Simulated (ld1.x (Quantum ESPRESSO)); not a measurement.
## PBE PAW dataset for No (Z = 102), non-relativistic all-electron reference.

* Element: No
* Generator: ld1.x (Quantum ESPRESSO) 7.5
* Type: PAW
* Functional: PBE
* Relativity: non-relativistic
* Frozen core: [Xe] 4f14
* Valence charge: 34
* Reference configuration: 5d10 5f14 6s2 6p6 6d0 7s1.5 7p0 (charge +0.5)
* Partial waves: 6s (bound): rcut 2.30, rcutus 2.50 bohr; 7s (bound): rcut 2.30, rcutus 2.50 bohr; 6p (bound): rcut 2.20, rcutus 2.55 bohr; 7p (bound, empty): rcut 2.20, rcutus 2.55 bohr; 5d (bound): rcut 1.05, rcutus 1.40 bohr; 6d (bound, empty): rcut 1.05, rcutus 1.40 bohr; 5f (bound): rcut 0.70, rcutus 0.85 bohr; 5f channel at -1 Ry: rcut 0.70, rcutus 0.85 bohr
* Local potential: all-electron potential smoothed inside 0.95 bohr (lloc = -2)
* Core correction: Bessel-smoothed model core, default radius (core density twice the valence density)
* Augmentation charge: PSQ, inside the norm-conserving radii

All-electron outer shells of the reference configuration (PBE, non-relativistic, ld1.x):

```csv
shell,level (eV),outermost node (bohr),outermost maximum (bohr)
5s,-329.76,0.37,0.61
5p,-266.34,0.37,0.63
5d,-153.28,0.37,0.66
6s,-43.27,0.75,1.33
6p,-26.40,0.79,1.46
5f,-18.64,0.35,0.76
7s,-5.60,1.79,3.76
6d,-4.66,0.88,2.09
7p,-3.26,2.07,4.71
```

Task: Is the overlap operator S = 1 + Σ q|β⟩⟨β| positive definite (Bessel basis up to 400 Ry)?

Result: No: its lowest eigenvalue is -0.281, in the p channel, so the generalised eigenproblem breaks down once the basis is large enough.

Its largest configuration-test error is -970 meV (5d10 5f13 6s2 6p6 6d0 7s0 7p0). Test run stopped at test 7 of 7 (problems with find_qi), 2 before it not solved.

The ghost test of this file was not conclusive. Its overlap operator is not positive definite in a basis up to 400 Ry (lowest eigenvalue s -0.04, p -0.28), so the file is unfit for use: the generalised eigenproblem breaks down once the basis is large enough, and its test numbers describe a broken file.

The calculation behind this took 2.8 s of wall time on one thread (processor not recorded).
